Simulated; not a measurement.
Reaction (ligand exchange at a B–C bond): `BC#CN` + HCl → `BCl` + `C#CN`

Gas-phase electronic energies from the program, PBE0-D4/def2-TZVP geometries. CBS: MP2 limit from def2 TZ/QZ plus the TZ coupled-cluster correction, frozen cores. This one scheme is used for every species. Functionals use def2-TZVPP. One conformer a species, not always the lowest.

```
species  PBE0 energy (Eh)
`BC#CN`        -158.01048
    HCl        -460.66547
  `BCl`        -486.09532
 `C#CN`        -132.57934
```

Question: Work out ΔE.

Answer: ΔE = (-486.09532) + (-132.57934) − (-158.01048) − (-460.66547) = 0.00129 Eh = +0.04 eV. CCSD(T)/CBS gives -0.12 eV.

Largest T1 diagnostic among the species: 0.015.

Leaving LDA and LC-ωPBE aside and taking each functional with its dispersion term where it has one, the values, not all of them listed here, spread over 0.20 eV, from ωB97X-V to B97M-V. LDA lies +0.08 eV from PBE without D4. At CCSD(T), def2-SVP lies −0.06 eV from the extrapolated value and def2-TZVPP +0.00 eV. From BLYP to BHLYP (50 % exact exchange), in def2-TZVPP and without D4, ΔE moves by −0.12 eV.

Wall-clock times of runs on species here (2 to 8 atoms): CCSD(T)/def2-SVP single point (4 runs), 0.1 to 1.3 s each; PBE0-D4/def2-TZVP vibrational analysis (4 runs), 1.5 to 57 s each. They ran on 2 threads of Arm Neoverse V2 (where recorded). Some hosts were shared, and the program was a development build.
